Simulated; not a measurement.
Basis sets compared for cis-ZrF2(amdMe)2 (C₈H₁₈F₂N₄Zr). Charge 0, multiplicity 1. Geometry PBE-D4/def2-SVP. The program on 2 threads of AMD EPYC 7R13 on a shared host and a share (18 GiB) of an NVIDIA H100 80GB HBM3; times are rough, and most runs start from earlier orbitals.

```xyz
33

Zr   -0.989    0.678   -0.986
F    -2.931    0.604   -1.119
F    -0.587    1.860   -2.478
N    -0.901   -1.432   -0.168
C    -1.501   -2.293    0.817
C    -0.067   -1.870   -1.121
C     0.433   -3.289   -1.193
N     0.245   -0.904   -1.999
C     1.201   -1.042   -3.067
H    -2.188   -3.052    0.373
H    -2.101   -1.683    1.521
H    -0.748   -2.850    1.425
H    -0.390   -3.962   -1.519
H     0.758   -3.642   -0.194
H     1.272   -3.400   -1.904
H     1.220   -0.101   -3.650
H     0.946   -1.863   -3.778
H     2.241   -1.228   -2.706
N    -1.169    1.802    0.923
C    -2.187    2.356    1.780
C     0.150    1.818    1.198
C     0.749    2.474    2.414
N     0.860    1.206    0.250
C     2.295    1.107    0.253
H    -2.217    1.877    2.788
H    -3.177    2.191    1.311
H    -2.073    3.454    1.938
H     1.650    1.931    2.759
H     0.024    2.536    3.246
H     1.065    3.509    2.163
H     2.618    0.469   -0.593
H     2.701    0.645    1.185
H     2.800    2.095    0.130
```

In the def2 sets Zr takes a core potential; there is no spin–orbit coupling. Single mean-field runs in def2-TZVP are fitted with def2-universal-jkfit.

Binding counts from free atoms (Zr triplet, F doublet, N quartet, C triplet, H doublet) in the same basis, without a counterpoise term.

```json
{"level": "PBE-D4/def2-SVP", "functions": "317", "energy (Eh)": "-780.3574", "HOMO (eV)": "-4.78", "LUMO (eV)": "-1.62", "binding per atom (eV)": "–", "wall time": "2.8 s"}
{"level": "PBE0-D4/def2-SVP", "functions": "317", "energy (Eh)": "-780.3799", "HOMO (eV)": "-5.99", "LUMO (eV)": "-0.73", "binding per atom (eV)": "4.46", "wall time": "3.1 s"}
```

(1) Estimate the rows for PBE-D4/def2-TZVP, PBE0-D4/def2-TZVP (with forces).

Results:

(1) 
```
                          level  functions  energy (Eh)  HOMO (eV)  LUMO (eV)  binding per atom (eV)  wall time
               PBE-D4/def2-TZVP        582    -781.1832      -4.91      -1.79                      –      3.2 s
PBE0-D4/def2-TZVP (with forces)        582    -781.1956      -6.07      -0.87                   4.39      5.5 s
```
